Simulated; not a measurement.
Results of a calculation; reference values are marked as such.
Q: These are the eigenvalues of the occupied orbitals of an atom or ion with whole-number occupations (eV). Code: a radial shooting solver on a logarithmic mesh with Libxc functionals. Model: scalar-relativistic Kohn-Sham, BLYP, spin-polarised, spherical densities, finite nucleus; Fermi nuclear charge, rms radius of each element as measured or else 0.836 A^(1/3) + 0.57 fm.

1s down: -142584.9
1s up: -142584.9
2s up: -27565.00
2s down: -27564.99
2p up: -22163.15
2p down: -22163.14
3s up: -7150.225
3s down: -7149.942
3p up: -5678.780
3p down: -5678.478
3d up: -4561.655
3d down: -4561.416
4s up: -1916.037
4s down: -1915.856
4p up: -1437.030
4p down: -1436.881
4d up: -1011.492
4d down: -1011.325
4f up: -581.1142
4f down: -580.8453
5s up: -450.7938
5s down: -449.9531
5p up: -297.1873
5p down: -296.1213
5d up: -151.6183
5d down: -150.4001
6s up: -74.9460
6s down: -73.9338
6p up: -39.8382
6p down: -39.1462
5f up: -20.0707
5f down: -18.9422

Which element is it, and in what charge state? The configuration may be excited. Open shells, if any, are filled with parallel spins first.

A: Z = 100, fermium, charge +2: Fm2+ in [Rn] 5f12. The list shows which subshells hold electrons but not how many an open one holds; the 1s level, -5239.9 hartree, gives Z - s = 102.4 by -(Z - s)^2/2, which with screening and relativity narrows Z to a few neighbours, and the depths of the outer levels then fix element, charge and occupations together.

Time and hardware: the run behind this needed 0.38 s of wall time on one thread (processor not recorded).
